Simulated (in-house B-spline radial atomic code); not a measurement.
Ionising the astatine ion At⁶⁺ with different functionals

Computed with a radial B-spline atomic code at the basis-set limit: four-component Dirac-Coulomb Hamiltonian, Fermi nucleus of rms radius 5.53912 fm, spin-restricted, spherical fractional occupations for the functionals, and exact exchange of hybrids averaged over the configuration. The ionisation energy is the difference of two self-consistent energies, [Xe] 4f14 5d10 6s1 → [Xe] 4f14 5d10, without Breit or QED terms; ε is the level of the shell that loses the electron (mean over j).

```tsv
method	rung	ΔSCF (eV)	-ε(6s) (eV)
PBE0	global hybrid	87.31	82.62
B97-1	global hybrid	87.32	82.36
HSE06	range-separated hybrid	87.32	82.21
CAM-B3LYP	range-separated hybrid	87.74	84.45
```

Problem. Among the functionals, which spreads more, the ΔSCF values or the orbital energies?

Solution. The orbital energies: ΔSCF values span about 0.43 eV and the orbital energies 2.23 eV; here energy differences depend much less on the functional than eigenvalues do.

Problem. How do they compare with the NIST value?

Solution. NIST lists 85 eV ± 2 (tabulated theory, ground level to ground level). Errors run from +2.21 to +2.64 eV; all lie within about twice that uncertainty, so the table can't rank the methods.

Time and hardware: 4 timed runs behind this took 3.9 to 13 s of wall time each, on one thread (processor not recorded).
